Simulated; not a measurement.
Reactions of `C[CH](C)[Zn][NH2]`.

Program: an electronic-structure code. Geometries: PBE0-D4/def2-TZVP. ΔE: electronic, gas phase. CCSD(T)/CBS adds triple-zeta CCSD(T) − MP2 to the extrapolated MP2 energy (def2 sets, frozen cores). This one scheme is used for every species, atoms too. For atomizations the MP2-based limit and the directly extrapolated one differ by several kJ/mol either way, and by 10 to 25 for some Ge, Se and Sn compounds, so smaller differences from it don't rank the levels. Functionals use def2-TZVPP. No spin–orbit coupling; open shells (•) take unrestricted orbitals. Spin–orbit coupling would lower the free atoms: a little for C. Bonds to Zn are less sure, by a few kJ/mol each and by 10 to 20 or more in all where they break to atoms, as the def2 sets lack core-valence functions. Scalar relativity is left out up to krypton. One conformer a species, not always the lowest.

```csv
reaction,CCSD(T)/CBS(def2) (kJ/mol)
`C[CH](C)[Zn][NH2]` → 3 C• + 9 H• + N• + Zn (atom),?
`C[CH](C)[Zn][NH2]` → `[CH3][Zn][N](C)C`,52
`C[CH](C)[Zn][NH2]` + `N#CC=O` → `CC(=O)C#N` + `C[CH2][Zn][NH2]`,?
`C[CH](C)[Zn][NH2]` + H₂O → `C[CH](C)[Zn][OH]` + NH₃,-31
`C[CH](C)[Zn][NH2]` + HCl → `C[CH](C)[Zn][Cl]` + NH₃,-133
`C[CH](C)[Zn][NH2]` + H₂ → `C[CH2][Zn][NH2]` + CH₄,-76
`C[CH](C)[Zn][NH2]` + `CNC` → `C[N](C)[Zn][NH2]` + `CCC`,-43
`C[CH](C)[Zn][NH2]` + `OC(F)(F)Cl` → `COC(F)(F)Cl` + `C[CH2][Zn][NH2]`,?
`C[CH](C)[Zn][NH2]` + H₂O → `[NH2][Zn][OH]` + `CCC`,-75
`C[CH](C)[Zn][NH2]` + CH₃SH → `C[S][Zn][CH](C)C` + NH₃,-72
```

Task: Fill in the missing values. (An estimate is asked.)

Result: Computed: `C[CH](C)[Zn][NH2]` → 3 C• + 9 H• + N• + Zn (atom): +4929.0 kJ/mol; `C[CH](C)[Zn][NH2]` + `N#CC=O` → `CC(=O)C#N` + `C[CH2][Zn][NH2]`: -47.6 kJ/mol; `C[CH](C)[Zn][NH2]` + `OC(F)(F)Cl` → `COC(F)(F)Cl` + `C[CH2][Zn][NH2]`: +33.3 kJ/mol.

Largest T1 diagnostic: 0.017, for Zn (atom).

Wall-clock times of runs on species here (2 to 16 atoms): PBE0-D4/def2-TZVPP single point (20 runs), 0.05 to 7.5 s each on 2 to 4 threads, plus one NVIDIA H100 GPU for one of the runs; PBE0-D4/def2-TZVP vibrational analysis (20 runs), 0.15 s to 5.4 min each on 2 to 4 threads, plus one NVIDIA H100 GPU for 3 of the runs. They ran on various AMD EPYC, Arm Neoverse and Intel Xeon processors (where recorded). Some hosts and some GPUs were shared with other jobs. The program was a development build.
